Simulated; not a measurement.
PBE against PBE0 for [tetraantimony]+. Each level is taken at its own relaxed geometries (where no basis is named, def2-TZVP with def2 ECPs; DFT functionals carry a dispersion term only where D3 is named).

The structure compared is the lowest at PBE0 among those that both levels reach and that pass the checks made (modes over 15 cm⁻¹, clear bonding, no singlet with degenerate open orbitals and, where defined, T1 under 0.022 for singlets or 0.03 for open shells and <S²> within 0.1 of the pure value). Its geometry at PBE:

```xyz
4

Sb     1.6428    -0.1565    -0.6430
Sb    -0.8885    -1.3797    -0.6662
Sb    -0.2408    -0.1000     1.7518
Sb    -0.5136     1.6362    -0.4426
```
Charge +1, spin multiplicity 2.

```json
[
 {"quantity": "quartet above doublet (kcal/mol)", "PBE": "35.5", "r2SCAN": "33.0", "PBE0": "…"},
 {"quantity": "shortest Sb–Sb bond of the doublet (Å)", "PBE": "2.811", "r2SCAN": "2.787", "PBE0": "…"},
 {"quantity": "longest Sb–Sb bond of the doublet (Å)", "PBE": "3.047", "r2SCAN": "3.021", "PBE0": "…"},
 {"quantity": "highest mode of the doublet (cm⁻¹)", "PBE": "226", "r2SCAN": "235", "PBE0": "…"},
 {"quantity": "harmonic zero-point energy of the doublet (kcal/mol)", "PBE": "1.31", "r2SCAN": "1.37", "PBE0": "…"}
]
```

Question: Estimate the withheld PBE0 values from the levels shown.

Answer: 
- quartet above doublet (kcal/mol), PBE0: 34.2
- shortest Sb–Sb bond of the doublet (Å), PBE0: 2.779
- longest Sb–Sb bond of the doublet (Å), PBE0: 3.010
- highest mode of the doublet (cm⁻¹), PBE0: 240
- harmonic zero-point energy of the doublet (kcal/mol), PBE0: 1.39

PBE − PBE0: quartet above doublet (kcal/mol) +1.2; shortest Sb–Sb bond of the doublet (Å) +0.033; longest Sb–Sb bond of the doublet (Å) +0.037; highest mode of the doublet (cm⁻¹) -14; harmonic zero-point energy of the doublet (kcal/mol) -0.07.

Energy differences are electronic, without zero-point terms. Open shells are unrestricted. Only some starts were tried; other isomers or loose complexes may lie lower. Modes are matched by rank, not by symmetry. The multiplicity alone is fixed; the levels may sit in different spatial states. 

PBE0 is itself an approximate functional, so these are differences between two approximations. Differences are taken before rounding.
Like structures have the same bonds, angles within 12° and torsions within 30°; open shells and d-metal species must also agree within 0.045 Å and 12 % in the top mode, and such a diatomic may not be both longer by over 0.015 Å and stiffer by over 3 % at one level, to screen out the grossest mismatches of electronic state.
Spin–orbit coupling is left out, which matters for heavy atoms.
Bonds are judged by distance (1.2 times the sum of covalent radii, 1.32 for bridging hydrogen, 1.5 where pieces are held stiffly; atoms across a flat four-ring of two O, N, S or halogen bridges, and doubly bridged s-block atoms, are not joined).
